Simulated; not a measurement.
Values are calculated unless marked as measured or tabulated.
Cm LXXXIII, configuration [Ne] 3s2 3p2. Code: a radial shooting solver on a logarithmic mesh with Libxc functionals. Model: scalar-relativistic Kohn-Sham, LDA (Slater exchange, VWN5 correlation), spin-polarised, spherical densities, finite nucleus; open shells are filled with parallel spins first (spin-orbit coupling, left out, can overturn this in heavy ions); Fermi nuclear charge, rms radius 5.8153 fm.

Normalised radial functions P(r) = r R(r), r in bohr:

```
   r/bohr * 2s up, o 2s down, + 2p down (the largest magnitude, 4.44, reaches the edge; | marks zero, & curves that meet)
0.0007179                             +      &
 0.000891                             +       &
 0.001097                             +        &
 0.001362                             +         &
  0.00169                             |+         &
 0.002081                             |+          &
 0.002582                             |+           &
 0.003205                             | +           &
 0.003946                             | +            &
 0.004897                             |  +           &
 0.006078                             |    +         &
 0.007483                             |     +       &
 0.009287                             |       +  &
  0.01153                             |      &   +
  0.01419                             | &           +
  0.01761                         &   |                +
  0.02186                  &          |                    +
  0.02691           &                 |                       +
   0.0334     &                       |                         +
  0.04146  &                          |                         +
  0.05104  &                          |                       +
  0.06335      &                      |                    +
  0.07862             &               |              +
   0.0968                   &         |         +
   0.1201                        &    |    +
   0.1491                           & | +
   0.1836                             &+
   0.2278                             &
   0.2828                             &
   0.3482                             &
   0.4321                             &
```

2s up: eigenvalue -32207 eV, 1 radial node at r = 0.0155 bohr, <r> = 0.0532 bohr, 90 % of the charge inside 0.0832 bohr. 2s down: eigenvalue -32197 eV, 1 radial node at r = 0.0155 bohr, <r> = 0.0532 bohr, 90 % of the charge inside 0.0832 bohr. 2p down: eigenvalue -27791 eV, 0 radial nodes, <r> = 0.0500 bohr, 90 % of the charge inside 0.0816 bohr.

Timing: the run behind this took 0.1 s on one thread (processor not recorded).
